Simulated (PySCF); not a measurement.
Precursor series metal swap MX4 CH3. All species are isolated molecules in the gas phase. One relaxed conformer stands for each flexible species; it need not be the lowest.

The numbers are results of PySCF with PBE-D3(BJ)/def2-TZVP // TPSS-D3(BJ)/def2-SVP, not measurements. 

```
species                       LUMO (eV)  mean distance from the central atom to its bonded neighbours (Å)  coordination number
----------------------------  ---------  ----------------------------------------------------------------  -------------------
M = Zr ([Zr(CH3)4])               -1.83                                                               ___                  ___
M = Nb, oxo ([Nb(=O)(CH3)3])      -2.57                                                             2.054                  ___
M = Mo, dioxo                     -3.66                                                             1.907                    4
M = W, dioxo                      -3.30                                                             1.925                    4
```

**Question.** Complete the blanks.

**Answer.** 
- M = Zr ([Zr(CH3)4]), mean distance from the central atom to its bonded neighbours (Å): 2.233
- M = Zr ([Zr(CH3)4]), coordination number: 4
- M = Nb, oxo ([Nb(=O)(CH3)3]), coordination number: 4
